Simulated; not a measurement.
**Computed against measured: atomisation enthalpy at 298 K**

10 molecules holding an element from Na to Cl; the atomisation enthalpy at 298 K in kJ/mol, computed less measured. Shapes, held fixed at every level: PBE0-D4/def2-TZVP. Flexible molecules stand in one conformer, not always the lowest. Thermal terms are harmonic and unscaled (PBE0-D4/def2-TZVP); the spin-orbit lowering of the free atoms is taken from their spectra. Programs: an electronic-structure code. Measured values: Active Thermochemical Tables, CRC Handbook of Chemistry and Physics, NIST-JANAF tables.

Levels: A = HF/def2-SVP; B = r2SCAN0-D4/def2-TZVPP; C = CCSD(T)/CBS estimate.

```json
{"molecule": "HBS (SMILES B=S)", "from tabulated heats": "1015", "A": "-251", "B": "-5", "C": "-3"}
{"molecule": "SO2 (sulfur dioxide)", "from tabulated heats": "1072", "A": "-772", "B": "-92", "C": "-7"}
{"molecule": "SOF2 (SMILES O=S(F)F)", "from tabulated heats": "1229", "A": "-773", "B": "-37", "C": "+41"}
{"molecule": "CHCl2F (dichlorofluoromethane)", "from tabulated heats": "1541", "A": "-549", "B": "-36", "C": "-3"}
{"molecule": "SiH2F2 (SMILES F[SiH2]F)", "from tabulated heats": "1836", "A": "-520", "B": "-69", "C": "-9"}
{"molecule": "C2ClF3 (chlorotrifluoroethylene)", "from tabulated heats": "2299", "A": "-836", "B": "-66", "C": "-9"}
{"molecule": "C2H3Cl3 (1,1,2-trichloroethane)", "from tabulated heats": "2603", "A": "-800", "B": "-37", "C": "-8"}
{"molecule": "Si(CH3)F3", "from tabulated heats": "3292", "A": "-851", "B": "-28", "C": "+48"}
{"molecule": "C3H6S3 (SMILES C1SCSCS1)", "from tabulated heats": "4210", "A": "-1332", "B": "-35", "C": "+2"}
{"molecule": "C3H8S2 (1,3-propanedithiol)", "from tabulated heats": "4478", "A": "-1232", "B": "-38", "C": "0"}
```

(1) Sum up the errors.

## Answers

(1) 
```json
{"level": "HF/def2-SVP", "kind": "Hartree–Fock", "mean error": "-791.6", "mean absolute error": "791.6", "worst case": "C3H6S3"}
{"level": "r2SCAN0-D4/def2-TZVPP", "kind": "global hybrid", "mean error": "-44.3", "mean absolute error": "44.3", "worst case": "SO2"}
{"level": "CCSD(T)/CBS estimate", "kind": "coupled cluster or CI", "mean error": "+5.2", "mean absolute error": "13.0", "worst case": "Si(CH3)F3"}
```

On this set CCSD(T)/CBS estimate has the smallest mean absolute error and HF/def2-SVP the largest. HF/def2-SVP is too low in 10 of 10; r2SCAN0-D4/def2-TZVPP is too low in 10 of 10. The heats of C2ClF3 (chlorotrifluoroethylene), C2H3Cl3 (1,1,2-trichloroethane) come from older tables and can be uncertain by 10 kJ/mol or more. Heats of the atoms come from ATcT where it has them, that of boron, 570 kJ/mol, from recent work. The levels differ in basis as well as in method. The tabulated values of HBS, SOF2, SiH2F2, Si(CH3)F3 are in doubt (older tables, estimates, or at odds with other calculations) and kept here. Over the 6 molecules whose values aren't doubted the mean absolute errors are A 920.2; B 50.7; C 4.8. For HF/def2-SVP the error tends to grow with the atomisation enthalpy. Hartree–Fock lacks correlation and underbinds. The CBS estimate extrapolates MP2 from def2-TZVPP and def2-QZVPP and adds CCSD(T) − MP2 in the triple-zeta set, cores frozen. The set is small.

Run times: 50 timed runs behind this (inputs of 3 to 13 atoms) needed 0.3 s to 2.3 min of wall time each (median 4.4 s), on 1 to 4 threads of various AMD EPYC, Arm Neoverse and Intel Xeon processors (where recorded), plus one NVIDIA H100 GPU for 7 of the runs. Of these: CCSD(T)/def2-SVP single point (10 runs, 3 to 13 atoms), 0.3 to 3.7 s each on 2 to 4 threads, plus one NVIDIA H100 GPU for one of the runs; CCSD(T)/def2-TZVPP single point (10 runs, 3 to 13 atoms), 1.1 s to 2 min each on 2 to 4 threads, plus one NVIDIA H100 GPU for one of the runs; CCSD(T)/def2-QZVPP single point (4 runs, 3 to 6 atoms), 4.7 to 23 s each on 2 to 4 threads, plus one NVIDIA H100 GPU for 2 of the runs; PBE0-D4/def2-TZVP vibrational analysis (9 runs, 3 to 13 atoms), 4.1 s to 2.1 min each on 2 to 4 threads, plus one NVIDIA H100 GPU for one of the runs. Each time covers all that its run computed. Some hosts and some GPUs were shared, and the program was a development build.
